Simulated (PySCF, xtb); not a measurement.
CH8FN3Si, SMILES N[Si](N)(N)CF. The values are those of a single conformer.

Harmonic wavenumbers (cm⁻¹) from GFN2-xTB (xtb 6.7.1) at its own minimum, in rising order: 45, 119, 167, 188, 197, 202, 232, 243, 253, 340, 544, 575, 585, 658, 738, 782, 797, 812, 864, 920, 957, 1021, 1209, 1286, 1455, 1516, 1520, 1527, 2972, 2978, 3470, 3473, 3487, 3504, 3507, 3520.

**Question.** What does B3LYP-D3(BJ)/def2-SVP (PySCF) give at its own minimum? (Estimate from the structure and the level; the computed values follow.)

**Answer.** 65, 138, 187, 233, 253, 279, 291, 308, 367, 374, 392, 412, 457, 650, 725, 765, 784, 819, 859, 914, 940, 1037, 1231, 1308, 1448, 1532, 1536, 1546, 3012, 3068, 3561, 3565, 3571, 3652, 3664, 3667. Paired by order, the mean absolute difference is 56 cm⁻¹ and the zero-point energies are 66.7 and 68.1 kcal/mol.
